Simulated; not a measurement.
Program: an electronic-structure code. Geometries: PBE0-D4/def2-TZVP. ΔE: electronic, gas phase. CBS: MP2 limit from def2 TZ/QZ plus the TZ coupled-cluster correction, frozen cores. For Se outer-core shells are correlated without core-valence functions, which leaves a few kJ/mol of doubt a bond. Scalar relativity is left out up to krypton. Each species was taken in one conformer, which may not be the lowest.

`FC1([SeH])C[SiH2]1` + `N=COCF` → `N=COC[SeH]` + `FC1(F)C[SiH2]1`  (formal exchange of groups at the Se–C bond)

```json
{"species": "`FC1([SeH])C[SiH2]1`", "CCSD(T)/CBS(def2) energy (Eh)": "-2868.62362"}
{"species": "`N=COCF`", "CCSD(T)/CBS(def2) energy (Eh)": "-308.14053"}
{"species": "`N=COC[SeH]`", "CCSD(T)/CBS(def2) energy (Eh)": "-2609.65341"}
{"species": "`FC1(F)C[SiH2]1`", "CCSD(T)/CBS(def2) energy (Eh)": "-567.10722"}
```

(1) Work out ΔE.

Largest T1 diagnostic among the species: 0.013.

## Answers

(1) ΔE = (-2609.65341) + (-567.10722) − (-2868.62362) − (-308.14053) = 0.00352 Eh = +9.2 kJ/mol.

The D4 term adds +3.9 kJ/mol with B3LYP and +1.9 kJ/mol with PBE0; it sums over pairs of atoms, weighted by their polarisabilities, and B3LYP, whose exchange is more repulsive, gets the larger term.

B3LYP here is the variant with VWN-RPA as its local correlation; programs differ in this.

Wall-clock times of runs on species here (9 to 10 atoms): PBE0-D4/def2-TZVP relaxation (4 runs), 32 to 39 s each; PBE0-D4/def2-TZVP vibrational analysis (3 runs), 2.2 to 3.4 min each. They ran on 2 to 4 threads of Arm Neoverse V1 or Arm Neoverse V2 (where recorded). Some hosts were shared with other jobs. The program was a development build.
